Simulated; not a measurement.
## Nudged elastic band run: C2H8AlCl

Input:

```yaml
crystal:
  periodic: [false, false, false]
  atoms:
    - { symbol: Al, position_ang: [0.075953, 0.101127, 0.3253] }
    - { symbol: C, position_ang: [0.039951, 0.3067, 2.281359] }
    - { symbol: H, position_ang: [-0.898427, -0.086519, 2.722805] }
    - { symbol: H, position_ang: [0.900025, -0.192117, 2.775452] }
    - { symbol: H, position_ang: [0.093075, 1.385778, 2.54615] }
    - { symbol: C, position_ang: [1.676602, -0.044645, -0.812104] }
    - { symbol: H, position_ang: [2.209376, -1.003269, -0.630224] }
    - { symbol: H, position_ang: [1.429849, 0.011472, -1.891251] }
    - { symbol: H, position_ang: [2.399869, 0.76741, -0.582095] }
    - { symbol: Cl, position_ang: [-1.833629, 0.289332, -0.692475] }
    - { symbol: H, position_ang: [-0.656268, -2.258954, 0.249563] }
    - { symbol: H, position_ang: [-0.009076, -2.420115, 0.64242] }
basis:
  gaussian: { orbitals: cc-pVDZ }
hamiltonian:
  xc: pbe
neb:
  order_check: false
  images: 5
  f_tol: 0.05
  max_iterations: 60
  final_atoms:
    - { symbol: Al, position_ang: [-0.26122232, -0.57744899, -0.51424881] }
    - { symbol: C, position_ang: [0.13222548, -0.25204016, 2.4102427] }
    - { symbol: H, position_ang: [-0.3656102, -0.31706956, 3.39595778] }
    - { symbol: H, position_ang: [1.18664288, 0.05610076, 2.52908014] }
    - { symbol: H, position_ang: [-0.41233549, 0.50730861, 1.80979459] }
    - { symbol: C, position_ang: [1.6288237, -0.13450834, -0.81973751] }
    - { symbol: H, position_ang: [2.31374681, -0.86298664, -0.33712845] }
    - { symbol: H, position_ang: [1.84117891, -0.15436549, -1.91201468] }
    - { symbol: H, position_ang: [1.87687358, 0.88478444, -0.45787057] }
    - { symbol: Cl, position_ang: [-1.71546655, 1.00577781, -0.78093805] }
    - { symbol: H, position_ang: [-0.88465916, -2.03995951, -0.33376427] }
    - { symbol: H, position_ang: [0.08710235, -1.25939294, 1.94552714] }
  initial_path:
    images:
      - { positions_ang: [[0.075953, 0.101127, 0.3253], [0.039951, 0.3067, 2.281359], [-0.898427, -0.086519, 2.722805], [0.900025, -0.192117, 2.775452], [0.093075, 1.385778, 2.54615], [1.676602, -0.044645, -0.812104], [2.209376, -1.003269, -0.630224], [1.429849, 0.011472, -1.891251], [2.399869, 0.76741, -0.582095], [-1.833629, 0.289332, -0.692475], [-0.656268, -2.258954, 0.249563], [-0.009076, -2.420115, 0.64242]] }
      - { positions_ang: [[0.05042163, 0.05964232, 0.21369216], [0.02468292, 0.22313543, 2.29061061], [-0.93360139, -0.14029915, 2.71119827], [0.85541418, -0.34014801, 2.75205187], [0.13461692, 1.28721749, 2.57908406], [1.68690803, -0.04448574, -0.87158583], [2.15468139, -1.03320088, -0.79488323], [1.47637694, 0.15067172, -1.92250947], [2.42383119, 0.68481766, -0.52672148], [-1.86551186, 0.16755718, -0.83755409], [-0.5132161, -2.09030003, 0.37837314], [-0.06730385, -2.06840799, 0.963144]] }
      - { positions_ang: [[0.02489027, 0.01815763, 0.10208433], [0.00941483, 0.13957085, 2.29986221], [-0.96877577, -0.19407929, 2.69959155], [0.81080335, -0.48817901, 2.72865173], [0.17615884, 1.18865698, 2.61201813], [1.69721407, -0.04432649, -0.93106767], [2.09998677, -1.06313276, -0.95954246], [1.52290488, 0.28987144, -1.95376795], [2.44779338, 0.60222532, -0.47134796], [-1.89739472, 0.04578237, -0.98263319], [-0.37016421, -1.92164606, 0.50718329], [-0.1255317, -1.71670099, 1.283868]] }
      - { positions_ang: [[-0.0006411, -0.02332705, -0.00952351], [-0.00585325, 0.05600628, 2.30911382], [-1.00395016, -0.24785944, 2.68798482], [0.76619253, -0.63621002, 2.7052516], [0.21770077, 1.09009647, 2.64495219], [1.7075201, -0.04416723, -0.9905495], [2.04529216, -1.09306464, -1.12420169], [1.56943283, 0.42907116, -1.98502642], [2.47175556, 0.51963298, -0.41597445], [-1.92927758, -0.07599245, -1.12771228], [-0.22711231, -1.75299209, 0.63599343], [-0.18375954, -1.36499398, 1.60459199]] }
      - { positions_ang: [[-0.0875015, -0.20803436, -0.17776528], [0.04017299, -0.04667587, 2.34282344], [-0.79117017, -0.27092948, 2.92397581], [0.90634264, -0.40543976, 2.64652778], [0.00768868, 0.89583385, 2.36656632], [1.68128797, -0.07428093, -0.93361217], [2.13477704, -1.01637197, -0.86184394], [1.66001486, 0.23459227, -1.96068917], [2.27346157, 0.64135014, -0.42993982], [-1.85800723, 0.28459764, -1.01212087], [-0.44629459, -1.8486479, 0.31274087], [-0.09347225, -1.32979363, 1.71823704]] }
      - { positions_ang: [[-0.17436191, -0.39274167, -0.34600705], [0.08619924, -0.14935801, 2.37653307], [-0.57839018, -0.29399952, 3.15996679], [1.04649276, -0.1746695, 2.58780396], [-0.20232341, 0.70157123, 2.08818045], [1.65505583, -0.10439464, -0.87667484], [2.22426193, -0.93967931, -0.59948619], [1.75059688, 0.04011339, -1.93635193], [2.07516758, 0.76306729, -0.4439052], [-1.78673689, 0.64518772, -0.89652946], [-0.66547688, -1.9443037, -0.0105117], [-0.00318495, -1.29459329, 1.83188209]] }
      - { positions_ang: [[-0.26122232, -0.57744899, -0.51424881], [0.13222548, -0.25204016, 2.4102427], [-0.3656102, -0.31706956, 3.39595778], [1.18664288, 0.05610076, 2.52908014], [-0.41233549, 0.50730861, 1.80979459], [1.6288237, -0.13450834, -0.81973751], [2.31374681, -0.86298664, -0.33712845], [1.84117891, -0.15436549, -1.91201468], [1.87687358, 0.88478444, -0.45787057], [-1.71546655, 1.00577781, -0.78093805], [-0.88465916, -2.03995951, -0.33376427], [0.08710235, -1.25939294, 1.94552714]] }
```

Launched with:

```bash
$ dft run input.yaml --threads 2 --pin off --max-ram 3072MiB --backend cpu --events-out ev --progress --plain --runs-dir out
```

Output, in part (warnings, iteration lines, the closing report on the highest movable image, with atoms numbered from 0):

```
NEB end point (image 0): max|allowed force component| = 1.522e-2 eV/Å (the criterion of neb.relax_end_points is 1.000e-2)
NEB end point (image 6): max|allowed force component| = 2.399e-2 eV/Å (the criterion of neb.relax_end_points is 1.000e-2)
NEB iter   1: max|band force component| = 9.628e0 eV/Å  barrier→ = 3.4944 eV  barrier← = 3.7897 eV  Δτ_max = 0.2000 Å  (191 SCF iters)
NEB iter   2: max|band force component| = 2.478e0 eV/Å  barrier→ = 1.1358 eV  barrier← = 1.4311 eV  Δτ_max = 0.2000 Å  (150 SCF iters)
NEB iter   3: max|band force component| = 1.185e0 eV/Å  barrier→ = 1.1010 eV  barrier← = 1.3963 eV  Δτ_max = 0.2000 Å  (138 SCF iters)
NEB iter   4: max|band force component| = 1.789e0 eV/Å  barrier→ = 1.3604 eV  barrier← = 1.6558 eV  Δτ_max = 0.1013 Å  (142 SCF iters)
NEB iter   5: max|band force component| = 1.062e0 eV/Å  barrier→ = 1.0945 eV  barrier← = 1.3898 eV  Δτ_max = 0.2000 Å  (139 SCF iters)
NEB iter   6: max|band force component| = 1.287e0 eV/Å  barrier→ = 0.6022 eV  barrier← = 0.8976 eV  Δτ_max = 0.0998 Å  (141 SCF iters)
NEB iter   7: max|band force component| = 1.510e0 eV/Å  barrier→ = 0.6174 eV  barrier← = 0.9127 eV  CI = image 3  Δτ_max = 0.2000 Å  (136 SCF iters)
NEB iter   8: max|band force component| = 7.738e-1 eV/Å  barrier→ = 0.9614 eV  barrier← = 1.2567 eV  CI = image 3  Δτ_max = 0.2000 Å  (136 SCF iters)
NEB iter   9: max|band force component| = 6.253e-1 eV/Å  barrier→ = 1.1487 eV  barrier← = 1.4441 eV  CI = image 3  Δτ_max = 0.0607 Å  (140 SCF iters)
NEB iter  10: max|band force component| = 2.269e-1 eV/Å  barrier→ = 1.1040 eV  barrier← = 1.3994 eV  CI = image 3  Δτ_max = 0.0298 Å  (142 SCF iters)
NEB iter  11: max|band force component| = 2.058e-1 eV/Å  barrier→ = 1.0935 eV  barrier← = 1.3888 eV  CI = image 3  Δτ_max = 0.0759 Å  (142 SCF iters)
NEB iter  12: max|band force component| = 5.535e-2 eV/Å  barrier→ = 1.0887 eV  barrier← = 1.3840 eV  CI = image 3  Δτ_max = 0.1000 Å  (137 SCF iters)
NEB iter  13: max|band force component| = 1.371e-1 eV/Å  barrier→ = 1.0855 eV  barrier← = 1.3809 eV  CI = image 3  Δτ_max = 0.0501 Å  (136 SCF iters)
NEB iter  14: max|band force component| = 1.453e-1 eV/Å  barrier→ = 1.0825 eV  barrier← = 1.3778 eV  CI = image 3  Δτ_max = 0.0501 Å  (140 SCF iters)
NEB iter  15: max|band force component| = 1.271e-1 eV/Å  barrier→ = 1.0800 eV  barrier← = 1.3753 eV  CI = image 3  Δτ_max = 0.1002 Å  (139 SCF iters)
NEB iter  16: max|band force component| = 6.931e-2 eV/Å  barrier→ = 1.0752 eV  barrier← = 1.3706 eV  CI = image 3  Δτ_max = 0.1431 Å  (137 SCF iters)
NEB iter  17: max|band force component| = 7.628e-2 eV/Å  barrier→ = 1.0714 eV  barrier← = 1.3667 eV  CI = image 3  Δτ_max = 0.0726 Å  (133 SCF iters)
NEB iter  18: max|band force component| = 6.415e-2 eV/Å  barrier→ = 1.0700 eV  barrier← = 1.3653 eV  CI = image 3  Δτ_max = 0.0730 Å  (136 SCF iters)
NEB iter  19: max|band force component| = 3.662e-2 eV/Å  barrier→ = 1.0693 eV  barrier← = 1.3646 eV  CI = image 3  Δτ_max = 0.0718 Å  (138 SCF iters)
NEB iter  20: max|band force component| = 1.529e-1 eV/Å  barrier→ = 1.0725 eV  barrier← = 1.3678 eV  CI = image 3  Δτ_max = 0.0360 Å  (29 SCF iters)
NEB iter  21: max|band force component| = 7.455e-2 eV/Å  barrier→ = 1.0688 eV  barrier← = 1.3642 eV  CI = image 3  Δτ_max = 0.0705 Å  (138 SCF iters)
NEB iter  22: max|band force component| = 2.845e-2 eV/Å  barrier→ = 1.0687 eV  barrier← = 1.3640 eV  CI = image 3  Δτ_max = 0.0262 Å  (250 SCF iters)
NEB iter  23: max|band force component| = 3.139e-2 eV/Å  barrier→ = 1.0685 eV  barrier← = 1.3638 eV  CI = image 3  Δτ_max = 0.0000 Å  (58 SCF iters)
Total energy: -21312.30614216 eV, -783.2128047243 hartree
Atom 0 at    -0.047030    -0.250895     0.020358 Å, force     0.006845     0.006299    -0.003965 eV/Å
Atom 1 at     0.037459    -0.155938     2.169091 Å, force     0.011121    -0.010175    -0.018580 eV/Å
Atom 2 at    -0.726247    -0.533622     2.880205 Å, force    -0.007813    -0.005650     0.006873 eV/Å
Atom 3 at     1.047879    -0.385095     2.562808 Å, force    -0.009242     0.000215    -0.008162 eV/Å
Atom 4 at    -0.100095     0.950351     2.166895 Å, force    -0.002697     0.001551    -0.002826 eV/Å
Atom 5 at     1.703013    -0.089249    -0.844498 Å, force    -0.006690     0.002056    -0.003254 eV/Å
Atom 6 at     2.452550    -0.741973    -0.352438 Å, force     0.004592    -0.004944     0.003014 eV/Å
Atom 7 at     1.644609    -0.374506    -1.914388 Å, force     0.000040     0.002277    -0.000754 eV/Å
Atom 8 at     2.069753     0.956964    -0.794672 Å, force     0.002521     0.001563     0.001735 eV/Å
Atom 9 at    -1.850743     0.725661    -0.642736 Å, force    -0.000577    -0.000324     0.001549 eV/Å
Atom 10 at    -0.477879    -1.924185     0.396242 Å, force    -0.001208     0.006768     0.010189 eV/Å
Atom 11 at    -0.325968    -1.321315     1.288032 Å, force     0.003108     0.000364     0.014181 eV/Å
Dipole moment:     0.420157    -0.128174     0.340059 e Å
```

It converged. The band force fell under the threshold earlier too, but the program's further tests of the path sent the band on. A vibrational analysis at the climbing image gives one clearly imaginary mode, 1215i cm⁻¹: a first-order saddle point. The orbitals stay closed-shell, which can raise the energy where a bond breaks towards radicals; this wasn't checked here.

Final band (atoms are numbered from 1 in the order of the input):

```json
{"image": "0", "path coordinate (Å)": "0.00", "energy (eV)": "0.00", "Al1–C2 (Å)": "1.97", "H11–H12 (Å)": "0.77", "Al1–H11 (Å)": "2.47"}
{"image": "1", "path coordinate (Å)": "0.93", "energy (eV)": "0.00", "Al1–C2 (Å)": "1.97", "H11–H12 (Å)": "0.77", "Al1–H11 (Å)": "2.48"}
{"image": "2", "path coordinate (Å)": "1.85", "energy (eV)": "0.12", "Al1–C2 (Å)": "1.98", "H11–H12 (Å)": "0.78", "Al1–H11 (Å)": "2.25"}
{"image": "3", "path coordinate (Å)": "2.78", "energy (eV)": "1.07", "Al1–C2 (Å)": "2.15", "H11–H12 (Å)": "1.09", "Al1–H11 (Å)": "1.77"}
{"image": "4", "path coordinate (Å)": "3.56", "energy (eV)": "-0.07", "Al1–C2 (Å)": "2.60", "H11–H12 (Å)": "1.82", "Al1–H11 (Å)": "1.61"}
{"image": "5", "path coordinate (Å)": "4.35", "energy (eV)": "-0.29", "Al1–C2 (Å)": "2.95", "H11–H12 (Å)": "2.42", "Al1–H11 (Å)": "1.60"}
{"image": "6", "path coordinate (Å)": "5.13", "energy (eV)": "-0.30", "Al1–C2 (Å)": "2.97", "H11–H12 (Å)": "2.60", "Al1–H11 (Å)": "1.60"}
```

Time of the run: 2.8 min on 2 threads of AMD EPYC 7R13 Processor (Zen 3), on a shared host, peak memory 0.18 GiB.
